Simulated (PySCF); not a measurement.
Highest occupied level (eV) of eight compounds of closed-shell metals: PBE beside B3LYP, computed with PySCF for isolated molecules in the bases named; differences from unrounded values. The eight are the first of their class met in an unordered collection, after screening for sound electronic states; none was chosen by its value. Each molecule has one DFT geometry for both levels.

| molecule | basis | B3LYP | PBE | difference |
|---|---|---|---|---|
| GaClBr₂, SMILES [Cl][Ga]([Br])[Br] | def2-TZVP | -8.56 | … | … |
| Al(Me)(SH)2 (CH5AlS2), SMILES [CH3][Al]([SH])[SH] | def2-TZVP | -7.25 | -6.31 | 0.94 |
| Ga(Cl)2(SH) (Cl2GaHS), SMILES [Ga]([SH])([Cl])[Cl] | def2-TZVP | -8.08 | … | … |
| Ga(H)2(Me)(PH3) (CH8GaP), SMILES P.[CH3][GaH2] (of its parts, which are bonded in the computed structure), neutral, multiplicity 1 | def2-TZVP | -7.22 | … | … |
| Ga(H)(Me)2 (C2H7Ga), SMILES [CH3][GaH][CH3] | def2-TZVPD | -7.46 | -6.48 | 0.98 |
| Al(H)2(F)(HNMe2) (C₂H₉AlFN), SMILES CNC.[AlH2][F] (of its parts, which are bonded in the computed structure), neutral, multiplicity 1 | def2-TZVP | -7.34 | -6.21 | 1.13 |
| Ga(Cl)(OH)2(SH2) (ClGaH4O2S), SMILES S.[OH][Ga]([OH])[Cl] (of its parts, which are bonded in the computed structure), neutral, multiplicity 1 | def2-TZVP | -8.19 | -6.85 | 1.34 |
| Al(F)(GeH3)(Me) (CH₆AlFGe), SMILES [CH3][Al]([F])[GeH3] | def2-TZVP | -7.40 | -6.48 | 0.93 |

What belongs in the gaps? (An estimate is asked for; the answer gives what the named calculation found.)


- Ga(H)2(Me)(PH3) (CH8GaP), SMILES P.[CH3][GaH2] (of its parts, which are bonded in the computed structure), neutral, multiplicity 1, PBE: -6.24
- Ga(H)2(Me)(PH3) (CH8GaP), SMILES P.[CH3][GaH2] (of its parts, which are bonded in the computed structure), neutral, multiplicity 1, difference: 0.98
- GaClBr₂, SMILES [Cl][Ga]([Br])[Br], PBE: -7.53
- GaClBr₂, SMILES [Cl][Ga]([Br])[Br], difference: 1.02
- Ga(Cl)2(SH) (Cl2GaHS), SMILES [Ga]([SH])([Cl])[Cl], PBE: -7.11
- Ga(Cl)2(SH) (Cl2GaHS), SMILES [Ga]([SH])([Cl])[Cl], difference: 0.98

PBE lies below B3LYP in 0 and above it in 8 of the eight; the mean signed difference is 1.04 and the largest 1.34 eV.
